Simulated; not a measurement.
The pair A = NH3 (SMILES N) (first 4 atoms), B = CHF3 (SMILES FC(F)F); geometry from B3LYP-D3(BJ)/def2-TZVP.
(charge 0, multiplicity 1):
```json
[
 {"atom": "N", "x (Å)": "-0.0733", "y (Å)": "-0.1000", "z (Å)": "0.0294"},
 {"atom": "H", "x (Å)": "0.7195", "y (Å)": "-0.6063", "z (Å)": "-0.3493"},
 {"atom": "H", "x (Å)": "-0.9114", "y (Å)": "-0.5810", "z (Å)": "-0.2784"},
 {"atom": "H", "x (Å)": "-0.0779", "y (Å)": "0.8174", "z (Å)": "-0.4029"},
 {"atom": "F", "x (Å)": "1.2854", "y (Å)": "0.4793", "z (Å)": "3.7908"},
 {"atom": "C", "x (Å)": "0.0623", "y (Å)": "0.1019", "z (Å)": "3.3748"},
 {"atom": "F", "x (Å)": "-0.8274", "y (Å)": "0.9987", "z (Å)": "3.8391"},
 {"atom": "F", "x (Å)": "-0.2174", "y (Å)": "-1.0879", "z (Å)": "3.9382"},
 {"atom": "H", "x (Å)": "0.0215", "y (Å)": "0.0382", "z (Å)": "2.2854"}
]
```

Correlated levels freeze the cores. MP2 and its Hartree–Fock in aug-cc-pVTZ are density fitted.

Codes used: the program. Each number belongs to the level named beside it.

The counterpoise-corrected interaction energy is E(AB) − E(A in the pair's basis) − E(B in the pair's basis). Total energies (hartree):

| level | AB | A in the pair's basis | B in the pair's basis |
|---|---|---|---|
| HF/aug-cc-pVDZ | -393.0251752 | -56.2058271 | -336.8138937 |
| MP2/aug-cc-pVDZ | -393.9746157 | -56.4060204 | -337.5623939 |
| HF/aug-cc-pVTZ | -393.1349218 | -56.2202400 | -336.9093595 |
| MP2/aug-cc-pVTZ | -394.3136529 | -56.4607701 | -337.8461728 |
| CCSD(T)/aug-cc-pVDZ | -394.0270470 | -56.4265489 | -337.5942677 |

**Question.** Work out the counterpoise-corrected interaction energy at the basis-set limit: extrapolate the MP2 correlation part as X⁻³, take Hartree–Fock from the larger set, and add the CCSD(T) − MP2 difference of aug-cc-pVDZ.

**Answer.** 
1. Differences (1 hartree = 627.509 kcal/mol): HF/aug-cc-pVDZ -3.423; MP2/aug-cc-pVDZ -3.891; HF/aug-cc-pVTZ -3.340; MP2/aug-cc-pVTZ -4.211; CCSD(T)/aug-cc-pVDZ -3.910.
2. Correlation parts, MP2 less HF: -0.469 in aug-cc-pVDZ (X = 2), -0.871 in aug-cc-pVTZ (X = 3).
3. Limit (3³·(-0.871) − 2³·(-0.469))/(3³ − 2³) = -1.040; with HF/aug-cc-pVTZ it gives -4.380.
4. CCSD(T) less MP2 in aug-cc-pVDZ: -0.018.
Result: -4.40 kcal/mol, against -3.89 at MP2/aug-cc-pVDZ. It is an estimate of this method's limit, not of the exact value.
